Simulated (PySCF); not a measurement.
An unknown is described by computed data only.

Formula: C5H6Cl2.

* Triplet: lowest triplet excitation (Tamm–Dancoff): 3.33 eV [TDA wB97X-D/def2-SVPD]
* Rotational structure: rotational constants A, B, C: 1.874, 1.509, 1.389 GHz [GFN2-xTB]
* Dipole: 2.02 D [wB97X-D/def2-SVPD]
* 13C NMR: chemical shifts (computed TMS as zero) by class: 153.7 (1 C), 137.1 (1 C), 132.0 (1 C), 123.9 (1 C), 86.7 (1 C) ppm [GIAO PBE0/pcSseg-1]
* 1H NMR: chemical shifts (computed TMS as zero) by class: 6.64 (1 H), 6.42 (1 H), 6.25 (1 H), 6.05 (1 H), 5.47 (1 H), 5.24 (1 H) ppm [GIAO PBE0/pcSseg-1]
* Polarisability: 89.4 au [wB97X-D/def2-SVPD]

The electronic properties come from PySCF, for the isolated species, density fitting. Levels stand in brackets. The structure is a single GFN2-xTB conformer in the gas phase; no vibrational or solvent corrections. NMR values are class means; diastereotopic atoms form classes of their own.

Task: What is the compound? Reason from the data.

Result: Numbering: `[CH2:1]=[CH:2][C:3](=[CH2:4])[CH:5]([Cl:6])[Cl:7]`. Its formula, C5H6Cl2, gives 2 degrees of unsaturation: 0 rings and 2 π bonds in the structure found. 5 carbons fall into 5 classes; from least to most shielded: fully substituted alkene carbon [C3] (153.7 ppm), alkene CH carbon [C2] (137.1 ppm), terminal =CH2 carbon [C1] (132.0 ppm), terminal =CH2 carbon [C4] (123.9 ppm), CHCl2 carbon [C5] (86.7 ppm). Hydrogen classes from least to most shielded: 1 H on a terminal =CH2 carbon, C1 (6.64 ppm), 1 H on a CHCl2 carbon, C5 (6.42 ppm), 1 H on an alkene CH carbon, C2 (6.25 ppm), 1 H on a terminal =CH2 carbon, C1 (6.05 ppm), 1 H on a terminal =CH2 carbon, C4 (5.47 ppm), 1 H on a terminal =CH2 carbon, C4 (5.24 ppm). The optimised geometry has point group Cs and is an asymmetric top. Structure: `C(=C)(C(Cl)Cl)C=C`. Computed isomers that give other values at the same levels: `C=C=C(C)C(Cl)Cl` (rotational constant A: 2.244 GHz; this holds for the one conformer computed); `Cl/C=C1/CC[C@@H]1Cl` (rotational constant A: 2.453 GHz; this holds for the one conformer computed); `ClC(Cl)[C@H]1C=CC1` (13C chemical shifts (computed TMS as zero) by class: 148.1 (1 C), 147.3 (1 C), 90.7 (1 C), 56.7 (1 C), 37.9 (1 C) ppm). The assignments are read from this structure; whether some other isomer fits the data as well wasn't checked. NMR values of atoms bound to several Cl lack the spin–orbit term that these neighbours bring.

Conformer computed: `[CH2:1]=[CH:2][C:3](=[CH2:4])[CH:5]([Cl:6])[Cl:7]`: C1–C2–C3–C4 180°, C2–C3–C5–Cl6 61°.

Time and hardware: 5 timed runs behind this (inputs of 13 atoms) took 28 to 43 s of wall time each (median 31 s), on one thread of Arm Neoverse N1 or Arm Neoverse V2 (where recorded). For example: PBE0/pcSseg-1 NMR shielding (2 runs), 28 to 29 s each; TDDFT wB97X-D/def2-SVPD, 34 s. This isn't a like-for-like benchmark. Some hosts were shared with other jobs.
